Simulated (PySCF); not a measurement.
Simulated N 1s region for Cu(IH)(CN) (`N#[C][Cu]<-[c-]1[nH]cc[nH+]1`), binding energy against the vacuum level.

Every computed line was given a Gaussian of 0.7 eV full width at half maximum and an area set by the number of equivalent atoms; the highest printed point is 100. Computed with PySCF 2.14.0, delta-SCF UKS SCAN, pcX-2 on the ionised atom (unc-x2c-TZVPall on a metal), pcseg-1 elsewhere, spin-free X2C.

binding energy (eV), intensity and a bar:
```
    401.8          1 
    402.0          4 #
    402.2         14 ####
    402.4         33 ##########
    402.6         49 ###############
    402.8         46 ##############
    403.0         27 ########
    403.2         10 ###
    403.4          2 #
    403.6          0 
    403.8          0 
    404.0          0 
    404.2          0 
    404.4          0 
    404.6          0 
    404.8          0 
    405.0          0 
    405.2          0 
    405.4          0 
    405.6          0 
    405.8          0 
    406.0          0 
    406.2          0 
    406.4          0 
    406.6          0 
    406.8          2 #
    407.0         11 ###
    407.2         36 ###########
    407.4         75 #######################
    407.6        100 ##############################
    407.8         84 #########################
    408.0         45 ##############
    408.2         15 #####
    408.4          3 #
    408.6          0
```

**Question.** How many maxima does the curve show, and how many computed lines lie under it?

**Answer.** The curve has 2 maxima (at 402.7 and 407.6 eV). Under it lie 2 lines from 2 inequivalent nitrogen sites.

**Question.** Decompose the envelope and assign each component. Bonds: Cu1–C2, Cu1–C11, C2–N3, C2–N6, N3–C4, C4–C5, C5–N6, C11–N12. Hydrogens: H7 on N3; H8 on C4; H9 on C5; H10 on N6.

**Answer.** 
| position (eV) | relative area | line | atoms | environment |
| --- | --- | --- | --- | --- |
| 402.67 | 1 | N 1s | N12 | nitrogen bonded to C |
| 407.62 | 2 | N 1s | N3/N6 | nitrogen bonded to 2 C and H |

**Question.** What are the centre and the root-mean-square width of the whole band?

**Answer.** The area-weighted mean of the lines is 405.97 eV. Their own spread about it is 2.33 eV (rms) and each Gaussian has σ = 0.7/2.355 = 0.30 eV; the variances add, which gives 2.35 eV.

The listed N 1s values span 4.95 eV, from N12 (bonded to C) to N3/N6 (bonded to 2 C and H).

Shake-up satellites, vibrational structure and lifetime widths aren't simulated. The first atom of each set that the bonding makes equivalent was ionised and stands for the set. Geometry: PBE0-D3(BJ)/def2-SVP; no solvent, vibrations or thermal averaging. Metal 2p energies of this one-determinant scheme are less reliable than its 1s energies.

Timing: the PySCF run behind this (12 atoms in its input) took 3.1 min of wall time on one thread of Intel Xeon at 2.5 GHz, with a peak memory of 0.78 GiB. The host was shared with other jobs, which can slow a run.
